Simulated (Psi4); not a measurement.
Input for Psi4:
```
memory 2 GB

molecule mol {
1 1
C    -1.619831   -1.349669    0.287599
Ge    0.036458   -0.261584    0.064994
C     1.928499   -0.859630    0.263586
Cl   -0.239774    1.716982   -0.428055
H    -1.589496   -1.878934    1.241421
H    -1.675737   -2.085214   -0.517536
H    -2.487493   -0.689192    0.247637
H     2.590702   -0.068295   -0.091352
H     2.129092   -1.065275    1.317156
H     2.090406   -1.775304   -0.307328
}

set {
  basis 6-31g*
  reference rks
}

energy('r2scan')
print_variables()
```

Predict the total energy from R2SCAN/6-31G* in Psi4 1.11.

-2616.3911 Eh

What number of basis functions does R2SCAN/6-31G* give?

96

What is the computed nuclear repulsion energy (R2SCAN/6-31G*)?

357.1747 Eh

Roughly what does it cost on one core?

around 24 core-seconds (rough).
